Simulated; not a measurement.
Species: Tb+. Configuration: [Xe] 4f9.25 6s0.75 (fractional occupations, a model configuration). Calculated with a radial shooting solver on a logarithmic mesh with Libxc functionals: scalar-relativistic Kohn-Sham, PBEsol, spin-polarised, spherical densities, point nucleus; open shells are filled with parallel spins first (spin-orbit coupling, left out, can overturn this in heavy ions).

Normalised radial functions P(r) = r R(r), r in bohr:

```
   r/bohr * 6s up (the largest magnitude, 0.586, reaches the edge; | marks zero)
0.0007735                             |*
0.0009005                             |*
 0.001048                             |*
  0.00123                             |*
 0.001432                             |*
 0.001667                             |*
 0.001941                             |*
  0.00226                             |*
 0.002652                             |*
 0.003087                             | *
 0.003594                             | *
 0.004184                             | *
  0.00487                             | *
  0.00567                             | *
 0.006654                             | *
 0.007746                             | *
 0.009018                             | *
   0.0105                             | *
  0.01222                             | *
  0.01434                             | *
   0.0167                             | *
  0.01944                             |*
  0.02263                             |*
  0.02634                             *
  0.03091                            *|
  0.03599                           * |
   0.0419                          *  |
  0.04877                          *  |
  0.05678                         *   |
  0.06663                         *   |
  0.07757                          *  |
   0.0903                           * |
   0.1051                             *
   0.1224                             | *
   0.1425                             |   *
   0.1672                             |    *
   0.1946                             |    *
   0.2266                             |  *
   0.2638                             *
   0.3071                          *  |
   0.3604                       *     |
   0.4195                     *       |
   0.4884                      *      |
   0.5686                          *  |
   0.6619                             | *
   0.7768                             |       *
   0.9043                             |           *
    1.053                             |            *
    1.226                             |          *
    1.427                             |    *
    1.674                          *  |
    1.949                  *          |
    2.269           *                 |
    2.642     *                       |
    3.075  *                          |
     3.58  *                          |
    4.201     *                       |
    4.891          *                  |
    5.694                *            |
    6.629                     *       |
    7.717                        *    |
    9.056                           * |
    10.54                            *|
    12.27                             *
```

6s up: eigenvalue -8.682 eV, 5 radial nodes at r = 0.0261, 0.103, 0.269, 0.626, 1.60 bohr, <r> = 3.77 bohr, 90 % of the charge inside 5.48 bohr.

Cost: the calculation behind this needed 0.41 s on one thread (processor not recorded).
